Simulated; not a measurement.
Reactions of CH4ClFGe, SMILES `[F][GeH2][CH2]Cl`.

Calculated with an electronic-structure code (gas phase, PBE0-D4/def2-TZVP geometries, no zero-point term in ΔE). CCSD(T)/CBS is the MP2 limit (def2-TZVPP, def2-QZVPP) plus CCSD(T) − MP2 in def2-TZVPP, frozen cores. This one scheme is used for every species. Triplets are unrestricted, without spin–orbit coupling. Elements past krypton have def2 core potentials. For Br, Ge, Te outer-core shells are correlated without core-valence functions, which leaves a few kJ/mol of doubt a bond. Scalar relativity is left out up to krypton. One conformer a species, not always the lowest.

```
                                                             reaction  CCSD(T)/CBS(def2) (kJ/mol)
              `[F][GeH2][CH2]Cl` + `C#C` → `C#[C][GeH2][CH2]Cl` + H–F                          33
`[F][GeH2][CH2]Cl` + `[SiH3][SiH3]` → `[F][GeH2][SiH2][SiH3]` + `CCl`                           ?
             `[F][GeH2][CH2]Cl` + `C=N` → `N=[CH][GeH2][CH2]Cl` + H–F                          70
                   `[F][GeH2][CH2]Cl` + HBr → `[F][GeH2][Br]` + `CCl`                           ?
                 `[F][GeH2][CH2]Cl` + H₂O → `[OH][GeH2][CH2]Cl` + H–F                          26
                              `[F][GeH2][CH2]Cl` → `CCl` + `[F][GeH]`                          97
             `[F][GeH2][CH2]Cl` → `[CH2]` (triplet) + `[F][GeH2][Cl]`                           ?
                 `[F][GeH2][CH2]Cl` + H₂Te → `ClC[TeH]` + `[F][GeH3]`                          29
                `[F][GeH2][CH2]Cl` + `BCS` → `BC[S][GeH2][F]` + `CCl`                         -76
               `[F][GeH2][CH2]Cl` + `C=C` → `C=C[CH2][GeH2][F]` + HCl                         -51
```

(1) Fill in the missing values. (Estimate.)

Largest T1 diagnostic: 0.014, for `[F][GeH]`.

Results:

(1) Computed: `[F][GeH2][CH2]Cl` + `[SiH3][SiH3]` → `[F][GeH2][SiH2][SiH3]` + `CCl`: -35.9 kJ/mol; `[F][GeH2][CH2]Cl` + HBr → `[F][GeH2][Br]` + `CCl`: -99.5 kJ/mol; `[F][GeH2][CH2]Cl` → `[CH2]` (triplet) + `[F][GeH2][Cl]`: +317.0 kJ/mol.

Wall times of runs on species here (2 to 12 atoms): PBE0-D4/def2-TZVPP single point (24 runs), 0.15 to 4 s each; PBE0-D4/def2-TZVP relaxation (24 runs), 0.65 to 80 s each; CCSD(T)/def2-TZVPP single point (24 runs), 0.25 s to 6.4 min each; MP2/def2-QZVPP single point (13 runs), 8.5 to 34 s each. They ran on 2 to 4 threads of various AMD EPYC and Arm Neoverse processors (where recorded). Some hosts were shared with other jobs. The program was a development build.
